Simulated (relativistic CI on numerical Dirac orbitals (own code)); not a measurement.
One change at a time: Am91+

Base calculation: Dirac-Coulomb-Breit CI, separate exchange-only KLI orbitals for each configuration, QED by a radiative potential, unscaled Slater integrals.

CI space (outside the closed core 1s2): 2s2, 2s 2p, 2p2, 2p 3s, 2p 3p, 2s 3s, 2s 3p, 2s 3d, 2s 4s, 2s 4p, 2s 4d, 2s 4f, 3s2, 3s 3p, 3p2. Levels of other configurations are missing.

Variants: (1) Breit term removed; (2) only the first 3 configurations. Shifts of the energy above 2s2 1S_0, in eV, for the lowest level and the first level of each name with at least 55 % of one term (blank where a level changes its place among those of its configuration and J or its character, or is not in the variant):

```
      Level     Base   Δ(1)  Δ(2)
   2s2 1S_0      0.0    0.0   0.0
2s 2p 3P°_0    277.4  -45.4  +0.2
2s 2p 3P°_1    318.3  -31.8  +0.2
   2p2 3P_0    757.0  -94.7  +0.8
2s 2p 3P°_2   5112.3  +20.0  -0.3
2s 2p 1P°_1   5241.1  +11.3  -0.1
   2p2 3P_1   5525.7  -34.7  -0.1
   2p2 1D_2   5541.2  -16.4  +0.1
   2p2 3P_2  10385.9  +26.5  -0.1
   2p2 1S_0  10482.6   +5.2  -0.1
 2s 3s 3S_1  20137.6  +36.8      
 2s 3s 1S_0  20192.9  +32.3      
2s 3p 3P°_1  20258.4  +26.3      
2s 3p 3P°_0  20261.8  +19.5
```

At this charge energies of transitions that change n are usually good to better than 1 %, and those within a shell (Δn = 0) to a few per cent.

Ionisation energy from one configuration of each of the two ions, the ground ones as tabulated or assumed: base 35059.5 eV; Breit term removed 35107 eV. The NIST ASD value (theoretical) is 35100 ± 300 eV.

LS names give the leading component of a level, which can be under half, so a name can repeat, a term be missing and a line seem to break the LS rules.

Run times: 3 timed runs behind this took 0.04 to 0.36 s of wall time each, on one thread (processor not recorded).
